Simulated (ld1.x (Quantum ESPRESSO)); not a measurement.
# How hard is this actinium (Ac) TM potential?

actinium (Ac), norm-conserving Troullier–Martins (Kleinman–Bylander form), made with ld1.x (Quantum ESPRESSO) 7.5 (PBE, fully relativistic). Core [Xe] 4f14 5d10 6s2, reference 6p6 6d2 7s1 7p0. Waves: 7s (bound): rc 2.84 bohr; 6p (bound): rc 2.65 bohr; 6d (bound): rc 4.15 bohr; 5f channel at 0.1 Ry: rc 3.30 bohr. Local part: all-electron potential smoothed inside 3.55 bohr (lloc = -1). Core correction: Bessel-smoothed model core inside 2.00 bohr.

Open shells are filled in proportion to 2j + 1 (rel_dist='average').

The pseudo-atom Hamiltonian at the reference potential is diagonalised in spherical Bessel functions j_l(qr) that vanish at 20 bohr, with q² up to the cutoff. All-electron valence levels (Ry): 7s -0.2682, 6p1/2 -1.7871, 7p1/2 -0.1027, 6p3/2 -1.2993, 7p3/2 -0.0710, 6d3/2 -0.1513, 6d5/2 -0.1258.

Q: How do the lowest levels (Ry) of each channel move with the cutoff, and are there ghosts?

A:

```tsv
cutoff (Ry)	s #1	s #2	p1/2 #1	p1/2 #2	p1/2 #3	p3/2 #1	p3/2 #2	p3/2 #3	d3/2 #1	d5/2 #1	d5/2 #2	f5/2 #1	f7/2 #1	Σ f·Δε (mRy)
8	-0.4693	-0.2629	-1.7789	-0.0988	0.0397	-1.2863	-0.0715	0.0504	-0.1506	-0.1255	0.0435	0.0833	0.0833	74.9
10	-0.4934	-0.2669	-1.7825	-0.0995	0.0394	-1.2881	-0.0716	0.0503	-0.1512	-0.1258	0.0435	0.0833	0.0832	55.5
15	-0.4962	-0.2672	-1.7852	-0.0995	0.0394	-1.2979	-0.0717	0.0503	-0.1513	-0.1258	0.0435	0.0829	0.0828	10.4
18	-0.4964	-0.2674	-1.7865	-0.0996	0.0394	-1.2988	-0.0717	0.0503	-0.1513	-0.1258	0.0435	0.0823	0.0823	4.1
21	-0.4965	-0.2674	-1.7870	-0.0996	0.0394	-1.2989	-0.0717	0.0503	-0.1513	-0.1258	0.0435	0.0804	0.0808	2.9
25	-0.4972	-0.2676	-1.7870	-0.0996	0.0394	-1.2990	-0.0717	0.0503	-0.1513	-0.1258	0.0435	0.0611	0.0730	2.0
35	-0.4981	-0.2680	-1.7871	-0.0996	0.0394	-1.2993	-0.0717	0.0503	-0.1513	-0.1258	0.0435	0.0405	0.0635	0.3
40	-0.4984	-0.2681	-1.7871	-0.0996	0.0394	-1.2993	-0.0717	0.0503	-0.1513	-0.1258	0.0435	0.0401	0.0633	0.2
400	-0.4988	-0.2682	-1.7871	-0.0996	0.0394	-1.2993	-0.0717	0.0503	-0.1513	-0.1258	0.0435	0.0401	0.0633	0.0
```

Result: ghost state, extra bound levels that the all-electron valence spectrum of the same l lacks: s at -6.8 eV (a true bound ghost makes a file unfit for plane-wave use); 10 mRy is reached at 18 Ry and 1 mRy at 30 Ry.

The run behind this needed 2.3 s on one thread (processor not recorded).
